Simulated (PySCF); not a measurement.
**Radial density of Rf⁸⁷⁺ (rutherfordium, charge +87)**

UHF, [Ne] 3s2 3p5, 2P determinant. Calculation: PySCF 2.14, in an uncontracted even-tempered set (16 s from 34 bohr⁻², ratio 2.5; 10 p from 44 bohr⁻², ratio 2.5; 4 d from 170 bohr⁻², ratio 2.7; 4 f from 260 bohr⁻², ratio 2.7); the non-relativistic Hamiltonian (point nucleus).

```csv
r (bohr),4πr²ρ (e/bohr),4πr²(ρα − ρβ)
0.000228,0.5054,0.0000
0.000383,1.384,0.0000
0.000644,3.710,0.0001
0.00108,9.579,0.0003
0.00182,23.24,0.0015
0.00307,50.81,0.0094
0.00516,93.43,0.0579
0.00867,130.4,0.3151
0.0146,128.6,1.3119
0.0245,131.6,3.2823
0.0413,169.6,2.4835
0.0694,86.96,0.5445
0.117,71.89,9.5215
0.196,21.43,2.8394
0.330,0.2479,0.0276
```

A non-relativistic calculation at this Z misses sizeable relativistic shifts. Spin-orbit coupling, absent here, splits the open shell strongly.
